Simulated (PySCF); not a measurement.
Isomers of CH9NOSi2 and their computed core-level spectra.

The calculation used PySCF, delta-SCF UKS SCAN, pcX-2 on the ionised atom, pcseg-1 elsewhere, spin-free X2C. Geometries: PBE0-D3(BJ)/def2-SVP; isolated species, one conformer each.

Line lists (1s up to Mg, 2p3/2 beyond; areas count atoms within a level, one atom standing for each set equivalent by bonding):
1. C 1s: 290.18 eV; N 1s: 404.69 eV; O 1s: 537.41 eV; Si 2p3/2: 107.12 (area 1), 107.28 (area 1) eV
2. C 1s: 292.17 eV; N 1s: 404.66 eV; O 1s: 537.65 eV; Si 2p3/2: 106.30 (area 1), 106.88 (area 1) eV
3. C 1s: 292.36 eV; N 1s: 404.32 eV; O 1s: 537.87 eV; Si 2p3/2: 107.09 (area 1), 107.32 (area 1) eV
4. C 1s: 291.82 eV; N 1s: 404.09 eV; O 1s: 538.37 eV; Si 2p3/2: 106.97 (area 1), 107.29 (area 1) eV
5. C 1s: 291.79 eV; N 1s: 404.59 eV; O 1s: 537.54 eV; Si 2p3/2: 107.29 (area 1), 107.40 (area 1) eV

Structures:
A. `CO[Si@H](N)[SiH3]`
B. `CO[SiH2]N[SiH3]`
C. `C[Si@H](N)O[SiH3]`
D. `CN([SiH3])[SiH2]O`
E. `CN[SiH2]O[SiH3]`

Problem. Match each list to its structure.

Solution. 
- 1 = C: another candidate has the same counts of sites, so positions decide. C 1s: 290.18 Si-methyl carbon; N 1s: 404.69 silicon-bound nitrogen; O 1s: 537.41 siloxane oxygen; Si 2p3/2: 107.12 oxygen-bound silicon, 107.28 oxygen-bound silicon.
- 2 = A: another candidate has the same counts of sites, so positions decide. C 1s: 292.17 methoxy carbon; N 1s: 404.66 silicon-bound nitrogen; O 1s: 537.65 silyl ether oxygen; Si 2p3/2: 106.30 SiH3 silicon, 106.88 oxygen-bound silicon.
- 3 = B: another candidate has the same counts of sites, so positions decide. C 1s: 292.36 methoxy carbon; N 1s: 404.32 nitrogen bridging silicon atoms; O 1s: 537.87 silyl ether oxygen; Si 2p3/2: 107.09 SiH3 silicon, 107.32 oxygen-bound silicon.
- 4 = D: another candidate has the same counts of sites, so positions decide. C 1s: 291.82 N-methyl carbon; N 1s: 404.09 nitrogen bridging silicon atoms; O 1s: 538.37 silanol oxygen; Si 2p3/2: 106.97 SiH3 silicon, 107.29 oxygen-bound silicon.
- 5 = E: another candidate has the same counts of sites, so positions decide. C 1s: 291.79 N-methyl carbon; N 1s: 404.59 silicon-bound nitrogen; O 1s: 537.54 siloxane oxygen; Si 2p3/2: 107.29 oxygen-bound silicon, 107.40 oxygen-bound silicon.

Spin–orbit and ligand-field terms were added within each 2p shell after the spin-free SCF.

Run times: 5 timed runs behind this (inputs of 14 atoms) took 36 to 49 s of wall time each (median 43 s), on one thread of Arm Neoverse V1 or Arm Neoverse V2. The hosts were shared with other jobs, which can slow a run.
